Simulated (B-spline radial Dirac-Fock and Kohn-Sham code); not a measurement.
## Kohn-Sham estimates against Dirac-Fock for the levels of Hs¹⁰¹⁺

System: the Hs¹⁰¹⁺ ion, configuration 1s2 2s2 2p3 (predicted ground configuration).

The density-functional columns are spherical, spin-unpolarised Dirac-Kohn-Sham results without Breit or QED terms: −ε is minus the orbital energy of the initial state and ΔSCF the difference of two total energies. The reference in the last column comes from Dirac-Fock ΔSCF + Breit + QED. All numbers are from a radial B-spline solver, in eV; a selection of levels is shown. For the 1s level of heavy atoms much of the gap between ΔSCF and the reference is the Breit and QED part, -1196.0 eV here; for other levels the error of the functional can be larger.

```
    level    LDA −ε  LDA ΔSCF  Dirac-Fock
   K (1s)  187551.6  188678.4    187435.1
  L1 (2s)   47285.2   47563.4     47399.4
L2,3 (2p)   40517.8   40805.6     40680.9
```

Values without a named source are computed, but for edge energies of neutral atoms, which are taken from tables.
